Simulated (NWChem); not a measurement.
System meant: C$_{3}$H$_{3}$FO; SMILES O1C(=CC1)F

The following NWChem deck was run.

```
start job
memory heap 200 mb stack 900 mb global 1100 mb
geometry units angstroms noautosym nocenter noautoz
  F     -0.061415    -1.762917     0.000000
  C      0.088968    -0.457301     0.000000
  C      1.079429     0.439122     0.000000
  C     -0.035253     1.464966     0.000000
  O     -1.017618     0.339084     0.000000
  H      2.155469     0.448407     0.000000
  H     -0.177493     2.062610    -0.903676
  H     -0.177493     2.062610     0.903676
end
basis spherical
  * library def2-svp
end
dft
  xc m06-l
  iterations 150
end
property
  shielding 7 1 2 3 4 5 6 7
end
task dft property
```

End of the output:

```
 Vector   22  Occ=0.000000D+00  E= 8.490806D-02
              MO Center= -1.5D-01,  2.1D+00, -3.5D-10, r^2= 3.7D+00
   Bfn.  Coefficient  Atom+Function         Bfn.  Coefficient  Atom+Function
  ----- ------------  ---------------      ----- ------------  ---------------
    45      2.315831  4 C  s                 77     -1.338690  7 H  s
    82     -1.338690  8 H  s                 17     -0.469702  2 C  s
    44      0.403965  4 C  s                 36     -0.319229  3 C  py
    22     -0.306382  2 C  py                49     -0.274995  4 C  px
    50      0.271712  4 C  py                64     -0.254513  5 O  py

 center of mass
 --------------
 x =  -0.05185854 y =  -0.15569150 z =   0.00000000

 moments of inertia (a.u.)
 ------------------
         362.042505693856          -4.237604368196           0.000000000000
          -4.237604368196         132.355187601553           0.000000000000
           0.000000000000           0.000000000000         482.641457536446

     Multipole analysis of the density
     ---------------------------------

     L   x y z        total         alpha         beta         nuclear
     -   - - -        -----         -----         ----         -------
     0   0 0 0      0.000000    -19.000000    -19.000000     38.000000

     1   1 0 0      0.452393      0.315327      0.315327     -0.178262
     1   0 1 0      0.634181      0.221878      0.221878      0.190424
     1   0 0 1     -0.000000     -0.000000     -0.000000      0.000000

     2   2 0 0    -21.180521    -46.431822    -46.431822     71.683123
     2   1 1 0      0.117087     -1.259751     -1.259751      2.636589
     2   1 0 1      0.000000      0.000000      0.000000      0.000000
     2   0 2 0    -18.965641   -103.917770   -103.917770    188.869899
     2   0 1 1     -0.000000     -0.000000     -0.000000      0.000000
     2   0 0 2    -20.687940    -13.260210    -13.260210      5.832479

          -----------------------------------------
          Chemical Shielding Tensors (GIAO, in ppm)
          -----------------------------------------

 ------------------------------------------------------------------------
  xm06: d2 not coded                    0
 ------------------------------------------------------------------------
 ------------------------------------------------------------------------
  current input line :
    23: task dft property
 ------------------------------------------------------------------------
 ------------------------------------------------------------------------
 This error has not yet been assigned to a category
 ------------------------------------------------------------------------
 For more information see the NWChem manual at https://nwchemgit.github.io

0: xm06: d2 not coded:Received an Error in Communication
```

Problem. Can this run be used? If not, why, and what is the fix?

Solution. The run crashed. Cause: this functional's second derivatives, which shieldings need, aren't coded here; the fix takes a hybrid GGA instead. This input runs:
```
start job
memory heap 200 mb stack 900 mb global 1100 mb
geometry units angstroms noautosym nocenter noautoz
  F     -0.061415    -1.762917     0.000000
  C      0.088968    -0.457301     0.000000
  C      1.079429     0.439122     0.000000
  C     -0.035253     1.464966     0.000000
  O     -1.017618     0.339084     0.000000
  H      2.155469     0.448407     0.000000
  H     -0.177493     2.062610    -0.903676
  H     -0.177493     2.062610     0.903676
end
basis spherical
  * library def2-svp
end
dft
  xc pbe0
  iterations 150
end
property
  shielding 7 1 2 3 4 5 6 7
end
task dft property
```
It converges to -290.58351 Ha (PBE0/def2-SVP, GIAO).
